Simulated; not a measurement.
Er(fmdH)3 (C₃H₉ErN₆). The state is a quartet with charge 0. Geometry r2SCAN-D4/def2-SVP.

Cartesian coordinates in Å:
```
Er -0.0271 0.0116 0.0204
N 0.9801 -0.8016 1.9624
C 2.0249 0.0008 1.8117
N 2.0210 0.8337 0.7801
H 1.0440 -1.4358 2.7509
H 2.8794 -0.0296 2.5220
H 2.8424 1.4243 0.7101
N -2.2933 -0.3833 0.4108
C -2.5192 0.8950 0.6794
N -1.4862 1.7244 0.6380
H -3.1136 -0.9781 0.4531
H -3.5394 1.2586 0.9291
H -1.7091 2.6920 0.8433
N 0.4743 -1.7236 -1.4577
C 0.4964 -0.8957 -2.4930
N 0.2282 0.3834 -2.2697
H 0.6789 -2.6904 -1.6853
H 0.7346 -1.2617 -3.5151
H 0.2835 0.9761 -3.0905
```

In the def2 sets Er takes a core potential; there is no spin–orbit coupling. With an open 4f shell the SCF may have ended on a state above the lowest. No other spin state of charge 0 was run.

Problem. Estimate the α-spin orbital energies around the gap (eV) with PBE-D4/def2-SVP, PBE-D4/def2-TZVP, r2SCAN-D4/def2-TZVP, r2SCANh-D4/def2-TZVP, PBE0-D4/def2-SVP.

Solution. 
```tsv
orbital	PBE-D4/def2-SVP	PBE-D4/def2-TZVP	r2SCAN-D4/def2-TZVP	r2SCANh-D4/def2-TZVP	PBE0-D4/def2-SVP
HOMO−9	-7.25	-7.54	-8.20	-9.35	-9.90
HOMO−8	-7.17	-7.44	-8.03	-8.82	-9.29
HOMO−7	-7.15	-7.41	-8.02	-8.80	-9.27
HOMO−6	-6.78	-7.03	-7.52	-8.16	-8.60
HOMO−5	-6.77	-6.96	-7.28	-7.84	-8.36
HOMO−4	-5.81	-6.01	-6.34	-6.89	-7.34
HOMO−3	-5.78	-5.99	-6.34	-6.89	-7.34
HOMO−2	-4.80	-5.07	-5.25	-5.70	-5.99
HOMO−1	-4.76	-5.03	-5.24	-5.69	-5.98
HOMO	-4.71	-4.99	-5.22	-5.67	-5.95
LUMO	-0.34	-0.59	-0.43	-0.06	0.60
LUMO+1	-0.31	-0.56	-0.43	-0.06	0.61
LUMO+2	0.25	-0.05	0.28	0.65	0.88
LUMO+3	0.28	0.01	0.42	0.74	1.04
LUMO+4	0.43	0.16	0.66	0.83	1.06
LUMO+5	0.47	0.19	0.85	1.02	1.09
β HOMO	-4.67	-4.95	-5.22	-5.67	-5.96
β LUMO	-3.80	-4.09	-1.95	-0.45	0.10
```

Wall-clock times with 19 atoms in the input: PBE-D4/def2-SVP single point, 1.8 min; PBE0-D4/def2-SVP single point, 4.3 min; PBE-D4/def2-TZVP single point, 6.4 min; r2SCANh-D4/def2-TZVP single point, 12 min; r2SCAN-D4/def2-TZVP single point, 12 min. They ran on 4 threads of Intel Xeon at 2.5 GHz. Launch command: `dft run in.yaml --threads 4 --pin off --events-out ev --progress --plain --max-ram 6963MiB`. The times give a sense of scale, and aren't a controlled comparison. The hosts were shared with other jobs. The program was a development build.
